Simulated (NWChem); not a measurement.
```
                      SMILES  formula  geometry optimised at
-  -------------------------  -------  ---------------------
A   [F][V]([F])([F])([F])[F]      VF5          PBE0/def2-SVP
B  [F][Sb]([F])([F])([F])[F]     SbF5          PBE0/def2-SVP
C             [Mg]([Cl])[Br]   MgBrCl          PBE0/def2-SVP
D            [NH2][AlH][NH2]   AlN2H5          PBE0/def2-SVP
```

Q: Rank by vertical ionisation energy (ΔSCF), lowest first, as NWChem gives it at B3LYP/def2-SVP; def2 core potentials past Kr. Flexible species stand in one conformer each, which need not be the lowest.

A: D (8.80 eV), C (10.62 eV), B (14.45 eV), A (14.90 eV)
